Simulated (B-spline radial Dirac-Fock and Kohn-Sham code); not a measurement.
## EELS cross sections of the Ts M5 edge

System: the Ts atom, configuration 1s2 2s2 2p6 3s2 3p6 3d10 4s2 4p6 4d10 4f14 5s2 5p6 5d10 5f14 6s2 6p6 6d10 7s2 7p5 (predicted ground configuration). Level of theory: the first Born approximation with generalised oscillator strengths from a Dirac-Hartree-Slater potential (longitudinal and transverse terms; continuum final states only, so no white lines or fine structure); a radial finite-basis atomic code. The edge is taken at 6990.7 eV (orbital energy of the model).

Partial cross sections σ(β, Δ) in barn, integrated over a window Δ above the edge and up to the collection semi-angle β, for parallel illumination:

| E₀ (kV) | β (mrad) | Δ = 25 eV | Δ = 50 eV | Δ = 100 eV | Δ = 200 eV | Δ = 300 eV |
| --- | --- | --- | --- | --- | --- | --- |
| 60 | 50 | 2.21 | 4.66 | 9.25 | 17.7 | 25.5 |
| 60 | 100 | 5.62 | 11.9 | 23.8 | 45.8 | 66.4 |
| 80 | 5 | 0.0398 | 0.0833 | 0.164 | 0.313 | 0.450 |
| 80 | 100 | 6.06 | 12.8 | 25.7 | 49.4 | 71.8 |
| 100 | 5 | 0.0518 | 0.108 | 0.213 | 0.405 | 0.584 |
| 100 | 10 | 0.203 | 0.424 | 0.833 | 1.59 | 2.29 |
| 100 | 50 | 3.13 | 6.57 | 13.0 | 25.0 | 36.1 |
| 100 | 100 | 6.22 | 13.2 | 26.4 | 50.8 | 73.9 |
| 120 | 50 | ? | ? | ? | ? | ? |
| 120 | 100 | 6.26 | 13.3 | 26.6 | 51.3 | 74.6 |
| 200 | 5 | 0.118 | 0.246 | 0.481 | 0.917 | 1.32 |
| 200 | 50 | 4.06 | 8.54 | 17.0 | 32.6 | 47.4 |
| 200 | 100 | 6.11 | 13.0 | 26.0 | 50.2 | 73.2 |
| 300 | 100 | 5.89 | 12.5 | 25.1 | 48.5 | 70.8 |

Problem. Give the row for 120 kV and 50 mrad.

Solution. 3.41 b for 25 eV, 7.18 b for 50 eV, 14.2 b for 100 eV, 27.3 b for 200 eV, 39.5 b for 300 eV.

Values without a named source are computed, but for edge energies of neutral atoms, which are taken from tables.
